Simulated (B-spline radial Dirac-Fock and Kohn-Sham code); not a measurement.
Ionisation of each subshell: Hs⁸¹⁺

System: the Hs⁸¹⁺ ion in the configuration [Ar] 3d9 (predicted ground configuration); nuclear rms radius 5.9666 fm (A = 269).

These are calculated numbers from a radial finite-basis atomic code; the model is multi-electron Dirac-Fock with separately optimised hole states, Breit and Lamb-shift corrections added in first order. Electron correlation is not included. Energies are counted from the vacuum level.

All terms are in eV, carry their sign (relaxation lowers the binding energy) and add up to the binding energy; ⟨r⟩ is the mean radius of the orbital in the initial state.

| subshell | −ε (Koopmans) | relaxation | Gaunt | retardation | QED | binding energy | ⟨r⟩ (bohr) |
| --- | --- | --- | --- | --- | --- | --- | --- |
| 1s | 180858.4 | -66.37 | -939.31 | 89.22 | -461.73 | 179480.2 | 0.011 |
| 2s | 41245.9 | -21.95 | -128.53 | 10.75 | -86.62 | 41019.6 | 0.043 |
| 2p1/2 | 40247.7 | -28.11 | -211.44 | 15.68 | -15.97 | 40007.8 | 0.034 |
| 2p3/2 | 31344.2 | -19.52 | -119.31 | 31.19 | -13.36 | ? | 0.046 |
| 3s | 15173.5 | -3.47 | -31.51 | 3.12 | -21.01 | 15120.7 | 0.111 |
| 3p1/2 | 14729.6 | -4.49 | -49.07 | 3.23 | -4.75 | 14674.5 | 0.103 |
| 3p3/2 | 12463.0 | -2.76 | -27.67 | 7.61 | -4.46 | 12435.7 | 0.124 |
| 3d | 11586.9 | -3.79 | -18.45 | 2.68 | 0.15 | 11567.5 | 0.111 |

Problem. Which binding energy belongs in the row of 2p3/2?

Solution. 31223.2 eV, the sum of the terms in that row (to rounding).

For the deepest level, K (1s), the Breit terms make up -0.474 % of the binding energy, QED -0.257 % and orbital relaxation -0.037 %.

Spin-orbit splittings: 2p 8784.6 eV, 3p 2238.8 eV.

Going to the tabulated ground configuration of the next ion removes an electron from M4,5 (3d), computed at 11567.5 eV. NIST lists 11390 ± 160 eV as the ionisation energy of this species (theoretical), -177.49 eV from the computed value. Where a p, d or f shell is open in either ion the computed value averages over both j values and all terms, while the table refers to the lowest levels; that difference holds spin-orbit splitting (largest in heavy or highly charged ions), term energies where several electrons share open shells, and correlation, and it can reach 10 % or more.
